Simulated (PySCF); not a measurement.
Isomers of C2H14OSi4.

All values: PBE0/pcSseg-1 (PySCF) at GFN2-xTB geometries, gas phase, one conformer each.

(1) Rank by dipole moment, lowest first.
A. `[CH3:1][O:2][Si@H:3]([CH2:4][SiH3:5])[SiH2:6][SiH3:7]` with C1–O2–Si3–C4 -55°, O2–Si3–C4–Si5 -53°, O2–Si3–Si6–Si7 25°
B. `[CH3:1][SiH2:2][Si@@H:3]([CH2:4][SiH3:5])[O:6][SiH3:7]` with C1–Si2–Si3–C4 68°, Si2–Si3–C4–Si5 170°, Si2–Si3–O6–Si7 -130°
C. `[CH3:1][CH2:2][SiH2:3][O:4][SiH:5]([SiH3:6])[SiH3:7]` with C1–C2–Si3–O4 -179°, C2–Si3–O4–Si5 -159°, Si3–O4–Si5–Si6 88°
D. `[CH3:1][CH2:2][O:3][SiH2:4][SiH:5]([SiH3:6])[SiH3:7]` with C1–C2–O3–Si4 69°, C2–O3–Si4–Si5 175°, O3–Si4–Si5–Si6 -52°

(2) Rank by HOMO energy, lowest first.
A. `[SiH3:1][CH2:2][C@H:3]([O:4][SiH3:5])[SiH2:6][SiH3:7]` with Si1–C2–C3–O4 -59°, C2–C3–O4–Si5 130°, C2–C3–Si6–Si7 69°
B. `[CH3:1][CH2:2][SiH2:3][O:4][SiH:5]([SiH3:6])[SiH3:7]` with C1–C2–Si3–O4 -179°, C2–Si3–O4–Si5 -159°, Si3–O4–Si5–Si6 88°
C. `[CH3:1][SiH2:2][Si@@H:3]([CH2:4][SiH3:5])[O:6][SiH3:7]` with C1–Si2–Si3–C4 68°, Si2–Si3–C4–Si5 170°, Si2–Si3–O6–Si7 -130°
D. `[CH3:1][CH2:2][O:3][SiH2:4][SiH:5]([SiH3:6])[SiH3:7]` with C1–C2–O3–Si4 69°, C2–O3–Si4–Si5 175°, O3–Si4–Si5–Si6 -52°

(3) Rank by the lowest Hirshfeld charge on any atom, highest value first.
A. `[SiH3:1][CH2:2][C@H:3]([O:4][SiH3:5])[SiH2:6][SiH3:7]` with Si1–C2–C3–O4 -59°, C2–C3–O4–Si5 130°, C2–C3–Si6–Si7 69°
B. `[CH3:1][CH2:2][O:3][SiH2:4][SiH:5]([SiH3:6])[SiH3:7]` with C1–C2–O3–Si4 69°, C2–O3–Si4–Si5 175°, O3–Si4–Si5–Si6 -52°
C. `[CH3:1][O:2][Si@H:3]([CH2:4][SiH3:5])[SiH2:6][SiH3:7]` with C1–O2–Si3–C4 -55°, O2–Si3–C4–Si5 -53°, O2–Si3–Si6–Si7 25°
D. `[CH3:1][CH2:2][SiH2:3][O:4][SiH:5]([SiH3:6])[SiH3:7]` with C1–C2–Si3–O4 -179°, C2–Si3–O4–Si5 -159°, Si3–O4–Si5–Si6 88°

Results:

(1) C (0.59 D), B (0.92 D), D (1.58 D), A (1.90 D).

(2) D (-7.98 eV), B (-7.75 eV), C (-7.61 eV), A (-7.45 eV).

(3) A (-0.210 e), B (-0.223 e), C (-0.253 e), D (-0.307 e).

All values together:

| SMILES | μ (D) | HOMO (eV) | LUMO (eV) | lowest IAO charge (e) | highest IAO charge (e) | lowest Hirshfeld charge (e) | highest Hirshfeld charge (e) |
| --- | --- | --- | --- | --- | --- | --- | --- |
| C[SiH2][Si@@H](C[SiH3])O[SiH3] | 0.92 | -7.61 | -0.34 | -0.891 (O) | +0.885 (Si) | -0.304 (O) | +0.386 (Si) |
| CCO[SiH2][SiH]([SiH3])[SiH3] | 1.58 | -7.98 | -0.68 | -0.652 (O) | +0.743 (Si) | -0.223 (O) | +0.304 (Si) |
| [SiH3]C[C@H](O[SiH3])[SiH2][SiH3] | 0.90 | -7.45 | -0.19 | -0.655 (O) | +0.868 (Si) | -0.210 (O) | +0.376 (Si) |
| CO[Si@H](C[SiH3])[SiH2][SiH3] | 1.90 | -7.95 | -0.51 | -0.840 (C) | +0.880 (Si) | -0.253 (C) | +0.332 (Si) |
| CC[SiH2]O[SiH]([SiH3])[SiH3] | 0.59 | -7.75 | -0.94 | -0.892 (O) | +1.022 (Si) | -0.307 (O) | +0.404 (Si) |

Conformers: `[CH3:1][SiH2:2][Si@@H:3]([CH2:4][SiH3:5])[O:6][SiH3:7]` with C1–Si2–Si3–C4 68°, Si2–Si3–C4–Si5 170°, Si2–Si3–O6–Si7 -130°; `[CH3:1][CH2:2][O:3][SiH2:4][SiH:5]([SiH3:6])[SiH3:7]` with C1–C2–O3–Si4 69°, C2–O3–Si4–Si5 175°, O3–Si4–Si5–Si6 -52°; `[SiH3:1][CH2:2][C@H:3]([O:4][SiH3:5])[SiH2:6][SiH3:7]` with Si1–C2–C3–O4 -59°, C2–C3–O4–Si5 130°, C2–C3–Si6–Si7 69°; `[CH3:1][O:2][Si@H:3]([CH2:4][SiH3:5])[SiH2:6][SiH3:7]` with C1–O2–Si3–C4 -55°, O2–Si3–C4–Si5 -53°, O2–Si3–Si6–Si7 25°; `[CH3:1][CH2:2][SiH2:3][O:4][SiH:5]([SiH3:6])[SiH3:7]` with C1–C2–Si3–O4 -179°, C2–Si3–O4–Si5 -159°, Si3–O4–Si5–Si6 88°.

Cost: 5 timed runs behind this (PBE0/pcSseg-1 NMR shielding; inputs of 21 atoms) took 49 s to 1.7 min of wall time each (median 49 s), on one thread of Arm Neoverse N1 or Arm Neoverse V1. The hosts were shared with other jobs.
